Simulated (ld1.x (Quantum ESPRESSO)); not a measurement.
# PBEsol PAW dataset for Pa, scalar-relativistic all-electron reference.

protactinium (Pa), PAW, made with ld1.x (Quantum ESPRESSO) 7.5 (PBEsol, scalar-relativistic). Core [Xe] 4f14 5d10, reference 5f2 6s2 6p6 6d1 7s2 7p0. Waves: 6s (bound): rcut 1.90, rcutus 2.10 bohr; 7s (bound): rcut 1.90, rcutus 2.10 bohr; 6p (bound): rcut 2.40, rcutus 2.50 bohr; 7p (bound, empty): rcut 2.40, rcutus 2.50 bohr; 6d (bound): rcut 2.20, rcutus 2.85 bohr; 6d channel at 1 Ry: rcut 2.20, rcutus 2.85 bohr; 5f (bound): rcut 0.95, rcutus 1.30 bohr; 5f channel at 1.75 Ry: rcut 0.95, rcutus 1.30 bohr. Local part: all-electron potential smoothed inside 2.00 bohr (lloc = -2). Core correction: Bessel-smoothed model core, default radius (core density twice the valence density). Augmentation charge: PSQ, radius 1.05 bohr.

Question: Does the generator finish with these settings?

Answer: Yes, a potential is produced and its reference levels are reproduced.

Question: Estimate the cutoffs (Ry, on a coarse ladder) from which the occupation-weighted sum of valence levels, in a spherical-Bessel basis at the reference potential, stays within 10 and 1 mRy of its value at 400 Ry.

Answer: 80 Ry and 120 Ry.

Question: Does the potential have ghost states?

Answer: No extra level below or beside the all-electron valence levels (s, p, d, f tested).

Question: Is the overlap operator S = 1 + Σ q|β⟩⟨β| positive definite (Bessel basis up to 400 Ry)?

Answer: Barely: its lowest eigenvalue is 0.006 (p channel).

Question: Which valence shell sets the plane-wave cutoff?

Answer: 5f: its level needs 100 Ry to come within 1 mRy, against 15 Ry for 6p.

Its largest configuration-test error is -13 meV (5f2 6s2 6p6 6d0 7s0 7p0). Test run stopped at test 5 of 7 (negative rho).

Cost: the calculation behind this needed 2.6 s of wall time on one thread (processor not recorded).
